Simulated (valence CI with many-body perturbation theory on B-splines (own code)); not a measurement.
**Energy levels of U¹¹⁺**

Computed by configuration interaction combined with many-body perturbation theory (CI+MBPT): three valence electrons over a frozen Dirac-Fock core [Xe] 4f14 5d10, radial functions for each j: 8 s, 8 p, 9 d, 9 f, 6 g, 3 h, 2 i, with the one-electron correlation potential Σ1 (screened to all orders), the two-electron term Σ2, the three-electron term Σ3, Breit, model QED; selected single and double excitations, second order for the rest, scaled by the run's own slope (own B-spline code, finite nucleus).

No measured spectrum was set against this ion. As an estimate, levels hold to about 250 cm⁻¹ or 0.2 % of their energy and the worst to 1 %, as in measured heavy ions of charge 2 to 7; those with d or f electrons hold less well. Core correlation moves these levels by up to 13000 cm⁻¹, and in measured spectra 5 to 20 % of such shifts remained as error; rates that hang on mixing are uncertain with them.

Levels 46 to 63 of 63, with energies above the lowest level, 6s2 6p 2P°_1/2. "Leading %" is the weight of the configuration and term that name the level; weights of strongly mixed levels are sums over their largest components and can fall short, so below about 35 % the name and the second component can differ from the true leading terms, or belong to a minority configuration.

```tsv
No.	Configuration	Term	J	E (eV)	Leading %	g
46	5f 6s 6p	2D	5/2	55.836	42	1.179
47	5f2 6s	2H	9/2	56.051	78	0.969
48	5f2 6s	2G	7/2	56.469	62	0.934
49	5f2 6s	4P	1/2	56.758	96	2.639
50	5f2 6s	2G	9/2	56.901	62	1.113
51	5f2 6s	2F	5/2	56.923	68	0.975
52	5f2 6s	4P	3/2	57.017	95	1.686
53	5f2 6s	2H	11/2	57.073	78	1.056
54	5f2 6s	4P	5/2	57.196	75	1.450
55	5f2 6s	2I	13/2	57.770	97	1.079
56	5f2 6s	2I	11/2	57.910	79	0.958
57	5f2 6s	2F	7/2	57.936	79	1.105
58	5f2 6s	2D	3/2	57.980	64	0.898
59	5f2 6s	2D	5/2	58.723	56	1.236
60	5f2 6s	2P	1/2	59.080	95	0.727
61	6p3	2P°	3/2	59.219	42	1.332
62	5f2 6s	2P	3/2	59.754	85	1.267
63	5f 6p2	2F°	5/2	60.765	35	0.851
```

Names give the largest LS component (configuration and term), which can be under half, so a name can repeat, a term be missing and a line seem to break the LS rules; names also repeat where a configuration has a term twice.

Where two levels of one J and parity lie close, their mixing, g and order are uncertain.

Timing: the calculation behind this took 3.1 min of wall time on one thread of Intel Xeon at 2.3 GHz. The host was shared, so the time is rough.
